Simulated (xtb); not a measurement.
C2F3O2, charge +1, singlet, geometry from GFN2-xTB of the parent state (a state made from the parent by changing its charge); GFN1-xTB run with xtb.

The xtb input:
```
$ xtb mol.xyz --gfn 1 --chrg 1 --uhf 0 --json

# file mol.xyz
7

O      1.46064015    -1.26075785     0.19324123
C      1.11662273    -0.10515873     0.01193788
O      1.70559003     0.94756873    -0.16051919
C     -0.52725742     0.05945993    -0.00506733
F     -1.12424353    -0.41863818     1.11869787
F     -0.96678271     1.33724450    -0.11999282
F     -1.11631080    -0.60975015    -1.03237168
```

Q: Write the output that xtb gives for this input, abridged.

A: 
```
   ID    Z sym.   atoms
    1    8 O      1, 3
    2    6 C      2, 4
    3    9 F      5-7

           -------------------------------------------------
          |                Calculation Setup                |
           -------------------------------------------------

           -------------------------------------------------
          |                 G F N 1 - x T B                 |
           -------------------------------------------------

          ...................................................
          :                      SETUP                      :
          :.................................................:
          :  # basis functions                  28          :
          :  # atomic orbitals                  28          :
          :  # shells                           14          :
          :  # electrons                        40          :
          :  # halogen bonds                     0          :
          :  max. iterations                   250          :
          :  Hamiltonian                  GFN1-xTB          :
          :  restarted?                      false          :
          :  GBSA solvation                  false          :
          :  PC potential                    false          :
          :  electronic temp.          300.0000000     K    :
          :  accuracy                    1.0000000          :
          :  -> integral cutoff          0.2500000E+02      :
          :  -> integral neglect         0.1000000E-07      :
          :  -> SCF convergence          0.1000000E-05 Eh   :
          :  -> wf. convergence          0.2000000E-04 e    :
          :  Broyden damping             0.4000000          :
          :  net charge                          1          :
          :  unpaired electrons                  0          :
          ...................................................

 iter      E             dE          RMSdq      gap      omega  full diag
   1    -27.9258591 -0.279259E+02  0.803E+00    2.72       0.0  T
   2    -28.2517150 -0.325856E+00  0.546E+00    0.52       1.0  T
   3    -28.3790762 -0.127361E+00  0.261E+00    1.20       1.0  T
   4    -28.3761884  0.288783E-02  0.697E-01    1.10       1.0  T
   5    -28.3804077 -0.421927E-02  0.346E-01    1.09       1.0  T
   6    -28.3817927 -0.138504E-02  0.810E-02    1.10       1.0  T
   7    -28.3818587 -0.659582E-04  0.470E-03    1.11       8.0  T
   8    -28.3818588 -0.136379E-06  0.250E-03    1.11      15.1  T
[...]
         :: total energy             -28.282493397206 Eh    ::
[...]
        22                         -0.6085195             -16.5587
        23                         -0.4484164             -12.2020
        24                         -0.4032069             -10.9718
        25                         -0.3860993             -10.5063
        26                         -0.3377056              -9.1894
        27                          0.0438503               1.1932
        28                          0.4777413              13.0000
      -------------------------------------------------------------
                  HL-Gap            0.0409382 Eh            1.1140 eV
             Fermi-level           -0.8386967 Eh          -22.8221 eV

  Mulliken/CM5 charges         n(s)   n(p)   n(d)
     1O    -0.18337 -0.22164   1.731  4.452  0.000
     2C     0.70181  0.77628   0.941  2.358  0.000
     3O    -0.18407 -0.22237   1.730  4.454  0.000
     4C     0.76195  0.81954   1.031  2.207  0.000
     5F    -0.03145 -0.04996   1.819  5.213  0.000
     6F    -0.03380 -0.05227   1.816  5.218  0.000
     7F    -0.03108 -0.04958   1.819  5.212  0.000

Wiberg/Mayer (AO) data.
largest (>0.10) Wiberg bond orders for each atom

 ---------------------------------------------------------------------------
     #   Z sym  total        # sym  WBO       # sym  WBO       # sym  WBO
 ---------------------------------------------------------------------------
     1   8 O    2.381 --     2 C    1.707     3 O    0.446
     2   6 C    3.857 --     3 O    1.716     1 O    1.707     4 C    0.424
     3   8 O    2.380 --     2 C    1.716     1 O    0.446
     4   6 C    3.785 --     6 F    1.084     5 F    1.079     7 F    1.078
                             2 C    0.424
     5   9 F    1.331 --     4 C    1.079
     6   9 F    1.323 --     4 C    1.084
     7   9 F    1.332 --     4 C    1.078
 ---------------------------------------------------------------------------

Topologies differ in total number of bonds
Writing topology from bond orders to xtbtopo.mol

 dipole moment from electron density (au)
     X       Y       Z
  -0.2384   0.0339  -0.0009  total (Debye):    0.612

           -------------------------------------------------
          | TOTAL ENERGY              -28.282493397206 Eh   |
          | GRADIENT NORM               0.277667343756 Eh/α |
          | HOMO-LUMO GAP               1.113985295028 eV   |
           -------------------------------------------------

normal termination of xtb
```
